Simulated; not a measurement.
An input meant for Si47H50, a nanocrystal cut from cubic silicon (charge 0, singlet).

```yaml
crystal:
  periodic: [false, false, false]
  atoms:
    - {symbol: Si, position_ang: [-4.228004, -3.682768, 0.189486]}
    - {symbol: Si, position_ang: [-4.253478, -0.659520, -2.859016]}
    - {symbol: Si, position_ang: [-4.242992, -0.794956, 2.697411]}
    - {symbol: Si, position_ang: [-4.262657, 1.916600, -0.011752]}
    - {symbol: Si, position_ang: [-1.605287, -3.501097, -2.730474]}
    - {symbol: Si, position_ang: [-1.477492, -3.484745, 2.753390]}
    - {symbol: Si, position_ang: [1.172849, -3.511322, -0.008405]}
    - {symbol: Si, position_ang: [-1.551561, -0.819689, -5.495440]}
    - {symbol: Si, position_ang: [-1.538004, 1.921205, -2.756472]}
    - {symbol: Si, position_ang: [1.145457, -0.819778, -2.755352]}
    - {symbol: Si, position_ang: [-1.553475, -0.804527, -0.023150]}
    - {symbol: Si, position_ang: [-1.523149, 1.930143, 2.700372]}
    - {symbol: Si, position_ang: [1.193207, -0.750581, 2.707797]}
    - {symbol: Si, position_ang: [1.160644, 1.917908, -0.051577]}
    - {symbol: Si, position_ang: [-1.662083, -0.873232, 5.438260]}
    - {symbol: Si, position_ang: [1.372135, 2.131009, 5.356965]}
    - {symbol: Si, position_ang: [1.207699, 4.722062, -2.638268]}
    - {symbol: Si, position_ang: [-1.565182, 4.637323, -0.045004]}
    - {symbol: Si, position_ang: [1.180072, 4.685534, 2.599895]}
    - {symbol: Si, position_ang: [3.870417, -3.536125, -2.768449]}
    - {symbol: Si, position_ang: [3.939140, 1.920886, -2.680460]}
    - {symbol: Si, position_ang: [3.889118, -0.789347, -0.051965]}
    - {symbol: Si, position_ang: [3.939371, 1.970925, 2.600935]}
    - {symbol: Si, position_ang: [-3.088257, -4.858669, -1.506567]}
    - {symbol: Si, position_ang: [-2.926568, -2.136406, -4.121531]}
    - {symbol: Si, position_ang: [-2.865664, -2.172746, 1.372915]}
    - {symbol: Si, position_ang: [-2.899827, 0.572444, -1.381219]}
    - {symbol: Si, position_ang: [-5.616493, 0.528969, 1.320580]}
    - {symbol: Si, position_ang: [-2.895165, 0.580237, 4.057966]}
    - {symbol: Si, position_ang: [-2.897743, 3.276815, 1.340409]}
    - {symbol: Si, position_ang: [-0.205550, -2.175816, -1.374815]}
    - {symbol: Si, position_ang: [2.527993, -4.868508, -1.369456]}
    - {symbol: Si, position_ang: [2.491941, -2.187538, -4.113472]}
    - {symbol: Si, position_ang: [-0.033004, -4.852598, 1.500508]}
    - {symbol: Si, position_ang: [-0.149589, -2.088881, 4.105421]}
    - {symbol: Si, position_ang: [2.530002, -2.122659, 1.329290]}
    - {symbol: Si, position_ang: [-0.210579, 0.535428, -4.120544]}
    - {symbol: Si, position_ang: [-0.190776, 3.288902, -1.404000]}
    - {symbol: Si, position_ang: [2.509377, 0.549112, -1.411736]}
    - {symbol: Si, position_ang: [2.864937, 3.624207, -3.898654]}
    - {symbol: Si, position_ang: [-0.185875, 0.566069, 1.327820]}
    - {symbol: Si, position_ang: [-0.138838, 3.323579, 4.002425]}
    - {symbol: Si, position_ang: [2.587625, 0.641686, 3.999613]}
    - {symbol: Si, position_ang: [2.537529, 3.303314, 1.260151]}
    - {symbol: Si, position_ang: [-0.226531, 6.038079, 1.288030]}
    - {symbol: Si, position_ang: [5.222069, -2.172550, -1.409938]}
    - {symbol: Si, position_ang: [5.278088, 0.563138, 1.279264]}
    - {symbol: H, position_ang: [-5.399548, -2.967475, -0.406000]}
    - {symbol: H, position_ang: [-4.760532, -4.670988, 1.184209]}
    - {symbol: H, position_ang: [-5.341432, -1.387886, -2.135084]}
    - {symbol: H, position_ang: [-4.900389, 0.322108, -3.790911]}
    - {symbol: H, position_ang: [-5.091608, -1.665299, 3.580484]}
    - {symbol: H, position_ang: [-5.115294, 2.787842, -0.889682]}
    - {symbol: H, position_ang: [-0.755089, -4.378454, -3.604308]}
    - {symbol: H, position_ang: [-2.364095, -4.321005, 3.632376]}
    - {symbol: H, position_ang: [-2.390060, 0.044683, -6.388005]}
    - {symbol: H, position_ang: [-0.681717, -1.684284, -6.356203]}
    - {symbol: H, position_ang: [-2.433987, 2.775986, -3.607592]}
    - {symbol: H, position_ang: [-2.619407, -1.858944, 6.040733]}
    - {symbol: H, position_ang: [-0.987672, -0.148074, 6.558184]}
    - {symbol: H, position_ang: [0.690052, 1.432208, 6.489049]}
    - {symbol: H, position_ang: [2.339193, 3.118128, 5.940908]}
    - {symbol: H, position_ang: [0.373531, 5.585734, -3.535894]}
    - {symbol: H, position_ang: [1.902882, 5.621490, -1.660690]}
    - {symbol: H, position_ang: [-2.455338, 5.457958, -0.934405]}
    - {symbol: H, position_ang: [2.058562, 5.541141, 3.467871]}
    - {symbol: H, position_ang: [4.732560, -4.411195, -3.632927]}
    - {symbol: H, position_ang: [4.764690, 1.076972, -3.604312]}
    - {symbol: H, position_ang: [4.875291, 2.581623, -1.712806]}
    - {symbol: H, position_ang: [4.789995, 2.859238, 3.463883]}
    - {symbol: H, position_ang: [-4.100736, -5.409557, -2.466531]}
    - {symbol: H, position_ang: [-2.359708, -6.017047, -0.903026]}
    - {symbol: H, position_ang: [-3.806956, -3.020770, -4.957588]}
    - {symbol: H, position_ang: [-6.480715, -0.335798, 0.453926]}
    - {symbol: H, position_ang: [-6.510149, 1.371955, 2.180027]}
    - {symbol: H, position_ang: [-3.772876, 1.470988, 4.890391]}
    - {symbol: H, position_ang: [-3.751284, 4.139120, 2.227107]}
    - {symbol: H, position_ang: [1.657550, -5.773355, -2.188518]}
    - {symbol: H, position_ang: [3.397831, -5.722726, -0.496796]}
    - {symbol: H, position_ang: [1.618736, -3.049262, -4.974410]}
    - {symbol: H, position_ang: [3.323629, -1.323723, -5.013045]}
    - {symbol: H, position_ang: [-0.762526, -5.956781, 0.803131]}
    - {symbol: H, position_ang: [0.962784, -5.475858, 2.433303]}
    - {symbol: H, position_ang: [0.742787, -2.935677, 4.967232]}
    - {symbol: H, position_ang: [3.398772, -2.993154, 2.193337]}
    - {symbol: H, position_ang: [0.682573, 1.377494, -4.983304]}
    - {symbol: H, position_ang: [2.270309, 3.066550, -5.152092]}
    - {symbol: H, position_ang: [3.899257, 4.634705, -4.298568]}
    - {symbol: H, position_ang: [-1.012008, 4.203737, 4.850402]}
    - {symbol: H, position_ang: [3.468755, -0.230405, 4.847705]}
    - {symbol: H, position_ang: [3.371819, 4.151424, 0.343186]}
    - {symbol: H, position_ang: [-1.101470, 6.855298, 2.190761]}
    - {symbol: H, position_ang: [0.575121, 6.975800, 0.438629]}
    - {symbol: H, position_ang: [6.083794, -3.030353, -0.532662]}
    - {symbol: H, position_ang: [6.120939, -1.322851, -2.256432]}
    - {symbol: H, position_ang: [6.098577, -0.323292, 2.168060]}
    - {symbol: H, position_ang: [6.214057, 1.354512, 0.418412]}
basis:
  gaussian: {orbitals: def2-mTZVP, fitting: {mean_field: def2-universal-jkfit}}
hamiltonian: {xc: {name: HF}}
correlation: {method: mp2, frozen_orbitals: {Si: 9}}
scf: {omitted_lower_state_checks: [starts]}
```

```sh
$ dft run in.yaml --threads 11 --pin off --events-out ev --progress --plain --max-ram 166912MiB --backend cuda --devices 0, --max-vram 75GiB
```

It prints (some lines left out):

```
Functional definition: HF
Error: "frozen_orbitals" has no count for H
```

Q: What is wrong with this run?

A: Frozen orbitals are typed for one element alone, and the program wants a count for each (the count typed has to fit that element's core, too). The input was rejected before any iteration.

The calculation behind this (97 atoms in its input) lasted 1.2 s of wall time on one NVIDIA H100 GPU, with 11 threads of AMD EPYC 7R13. The host was shared with other jobs. The program was a development build.
